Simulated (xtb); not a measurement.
xtb input (GFN2-xTB):

```bash
xtb mol.xyz --gfn 2 --sp --chrg 1 --uhf 0
```
mol.xyz:
```
2

Ge    -0.00000000    -0.00000000    -1.16137475
Br     0.00000000     0.00000000     1.06182835
```

End of the output:

```
         :::::::::::::::::::::::::::::::::::::::::::::::::::::
         ::                     SUMMARY                     ::
         :::::::::::::::::::::::::::::::::::::::::::::::::::::
         :: total energy              -5.594708808649 Eh    ::
         :: gradient norm              0.002819843395 Eh/a0 ::
         :: HOMO-LUMO gap              3.613972146672 eV    ::
         ::.................................................::
         :: SCC energy                -5.601165131431 Eh    ::
         :: -> isotropic ES            0.097009114665 Eh    ::
         :: -> anisotropic ES         -0.003255060780 Eh    ::
         :: -> anisotropic XC         -0.014372589868 Eh    ::
         :: -> dispersion             -0.000904148099 Eh    ::
         :: repulsion energy           0.006456322782 Eh    ::
         :: add. restraining           0.000000000000 Eh    ::
         :: total charge               1.000000000000 e     ::
         :::::::::::::::::::::::::::::::::::::::::::::::::::::

           -------------------------------------------------
          |                Property Printout                |
           -------------------------------------------------

    * Orbital Energies and Occupations

         #    Occupation            Energy/Eh            Energy/eV
      -------------------------------------------------------------
         1        2.0000           -1.0825824             -29.4586
         2        2.0000           -1.0040224             -27.3208
         3        2.0000           -0.7265356             -19.7700
         4        2.0000           -0.7176026             -19.5270
         5        2.0000           -0.7176026             -19.5270 (HOMO)
         6                         -0.5847915             -15.9130 (LUMO)
         7                         -0.5847915             -15.9130
         8                         -0.4756844             -12.9440
         9                         -0.3988426             -10.8531
        10                         -0.3988426             -10.8531
        11                         -0.3073477              -8.3634
        12                         -0.3073477              -8.3634
        13                         -0.2239436              -6.0938
        14                         -0.2239436              -6.0938
Note: The following floating-point exceptions are signalling: IEEE_DENORMAL
normal termination of xtb
        15                         -0.1950982              -5.3089
        16                         -0.1421587              -3.8683
       ...                                ...                  ...
        18                          0.9883222              26.8936
      -------------------------------------------------------------
                  HL-Gap            0.1328110 Eh            3.6140 eV
             Fermi-level           -0.6511970 Eh          -17.7200 eV

     #   Z          covCN         q      C6AA      α(0)
     1  32 Ge       0.844     0.686   266.828    34.943
     2  35 Br       0.844     0.314   176.385    21.413

 Mol. C6AA /au·bohr⁶  :        863.038986
 Mol. C8AA /au·bohr⁸  :      67766.079399
 Mol. α(0) /au        :         56.355702

Wiberg/Mayer (AO) data.
largest (>0.10) Wiberg bond orders for each atom

 ---------------------------------------------------------------------------
     #   Z sym  total        # sym  WBO       # sym  WBO       # sym  WBO
 ---------------------------------------------------------------------------
     1  32 Ge   2.041 --     2 Br   2.041
     2  35 Br   2.041 --     1 Ge   2.041
 ---------------------------------------------------------------------------

Topologies differ in total number of bonds
Writing topology from bond orders to xtbtopo.mol

molecular dipole:
                 x           y           z       tot (Debye)
 q only:        0.000       0.000      -0.875
   full:        0.000      -0.000      -3.220       8.185
molecular quadrupole (traceless):
                xx          xy          yy          xz          yz          zz
 q only:       -2.284       0.000      -2.284       0.000       0.000       4.568
  q+dip:       -2.504       0.000      -2.504       0.000       0.000       5.008
   full:       -0.100      -0.000      -0.100       0.000       0.000       0.200

           -------------------------------------------------
          | TOTAL ENERGY               -5.594708808649 Eh   |
          | GRADIENT NORM               0.002819843395 Eh/α |
          | HOMO-LUMO GAP               3.613972146672 eV   |
           -------------------------------------------------

------------------------------------------------------------------------
------------------------------------------------------------------------
 total:
 SCF:
```
